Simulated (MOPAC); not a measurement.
MOPAC input (PM6):

```
PM6 FORCE THERMO(298,298) PRECISE LET GEO-OK AUX(PRECISION=9) THREADS=1
Br2Si

Si    0.00126425 1    0.00157878 1    0.08904990 1
Br    1.14032063 1   -1.76994524 1    0.10310823 1
Br   -1.13782485 1    1.77306059 1    0.07265309 1
```

The input geometry is linear, and PM6 has a local minimum there. The real SiBr2 molecule is bent in its singlet ground state, so the frequencies and thermochemistry below belong to this linear PM6 structure only.

From the last part of the output:

```
    Br    3   1.607762   0.029730   1.596821

          HEAT OF FORMATION =      -8.497339 KCALS/MOLE

          ZERO POINT ENERGY       1.160 KCAL/MOL

           NORMAL COORDINATE ANALYSIS (Total motion = 1 Angstrom)

   Root No.       1         2         3         4

                 1 Piu     1 Piu     1 Sig     1 Siu

                  74.8      74.8     183.6     477.8

           1    0.0004    0.0000   -0.0000    0.7399
           2    0.7399    0.0001    0.0000   -0.0004
           3   -0.0001    0.7399    0.0000    0.0000
           4   -0.0001   -0.0000    0.5000   -0.1300
           5   -0.1300   -0.0000   -0.0003   -0.0000
           6    0.0000   -0.1300    0.0000   -0.0000
           7   -0.0001   -0.0000   -0.5000   -0.1300
           8   -0.1300   -0.0000    0.0003    0.0001
           9    0.0000   -0.1300   -0.0000   -0.0000

           MASS-WEIGHTED COORDINATE ANALYSIS (NORMAL COORDINATES)

   Root No.       1         2         3         4

                 1 Piu     1 Piu     1 Sig     1 Siu

                  74.8      74.8     183.6     477.8

           1    0.0005   -0.0000   -0.0000    0.9222
           2    0.9222   -0.0000   -0.0000   -0.0005
           3    0.0000    0.9222   -0.0000    0.0000
           4   -0.0002    0.0000    0.7071   -0.2734
           5   -0.2734    0.0000   -0.0004   -0.0000
           6   -0.0000   -0.2734    0.0000   -0.0000
           7   -0.0002    0.0000   -0.7071   -0.2734
           8   -0.2734    0.0000    0.0004    0.0003
           9   -0.0000   -0.2734   -0.0000   -0.0000

          DESCRIPTION OF VIBRATIONS

 VIBRATION          2    1Piu        ATOM PAIR     ENERGY CONTRIBUTION    RADIAL
 FREQUENCY            74.83         Si1 -- Br3         +50.0% ( 92.5%)      0.0%
 TRANSITION DIPOLE   0.1828         Si1 -- Br2         +50.0% ( 92.5%)      0.0%
 TRAVEL (Ang.)       0.2061
 REDUCED MASS       21.2095
 EFFECTIVE MASS     34.1472
 FORCE CONSTANT      0.0700

 VIBRATION          3    1Sig        ATOM PAIR     ENERGY CONTRIBUTION    RADIAL
 FREQUENCY           183.61         Si1 -- Br2         +50.0% ( 70.9%)    100.0%
 TRANSITION DIPOLE   0.0000         Si1 -- Br3         +50.0% ( 70.9%)    100.0%
 TRAVEL (Ang.)       0.0959
 REDUCED MASS       39.9520
 EFFECTIVE MASS     79.9040
 FORCE CONSTANT      0.7935

 VIBRATION          4    1Siu        ATOM PAIR     ENERGY CONTRIBUTION    RADIAL
 FREQUENCY           477.83         Si1 -- Br3         +50.0% ( 92.8%)    100.0%
 TRANSITION DIPOLE   5.7383         Si1 -- Br2         +50.0% ( 92.8%)    100.0%
 TRAVEL (Ang.)       0.0816
 REDUCED MASS       21.2095
 EFFECTIVE MASS     34.1473
 FORCE CONSTANT      2.8532

      SYMMETRY NUMBER FOR POINT-GROUP D*h =  2

          SYSTEM IS A GROUND STATE

 Br2Si

          MOLECULE IS LINEAR

          THERE ARE  4 GENUINE VIBRATIONS IN THIS SYSTEM
          THIS THERMODYNAMICS CALCULATION IS LIMITED TO
          MOLECULES WHICH HAVE NO INTERNAL ROTATIONS

                    CALCULATED THERMODYNAMIC PROPERTIES
                                          *
   TEMP. (K)   PARTITION FUNCTION   H.O.F.    ENTHALPY  HEAT CAPACITY ENTROPY
                                   KCAL/MOL   CAL/MOLE    CAL/K/MOL  CAL/K/MOL

 298.00  VIB.     0.2055D+02                  1502.3297     7.0922    11.0482
         ROT.     0.4355D+04                   592.1869     1.9872    18.6381
         INT.     0.8948D+05                  2094.5166     9.0794    29.6863
         TRA.     0.2490D+28                  1480.4672     4.9680    41.5958
         TOT.                       -8.497    3574.9838    14.0474    71.2821

   *: NOTE: HEATS OF FORMATION ARE RELATIVE TO THE
            ELEMENTS IN THEIR STANDARD STATE AT 298K
              (=  Standard Enthalpy of Formation).

            Hvib:  Zero-point energy is not included.
                   frequencies of less than zero cm-1 are not included.
            Hrot = (3/2)RT
            Htra = (3/2)RT + pV = (5/2)RT

            Heat capacity is Cp, not Cv

          For more information, see: HTTP://OpenMOPAC.net/Manual/thermochemistry.html

           FORCE CONSTANT IN CARTESIAN COORDINATES (Millidynes/A)

    ATOM   CHEMICAL       X               Y               Z
   NUMBER   SYMBOL  FORCE CONSTANT  FORCE CONSTANT  FORCE CONSTANT

      1      Si        3.213401        0.078803        0.078802
      2      Br        1.596874        0.019562        0.019561
      3      Br        1.596874        0.019562        0.019561

 **********************
 *                    *
 * JOB ENDED NORMALLY *
 *                    *
 **********************

 == MOPAC DONE ==
```
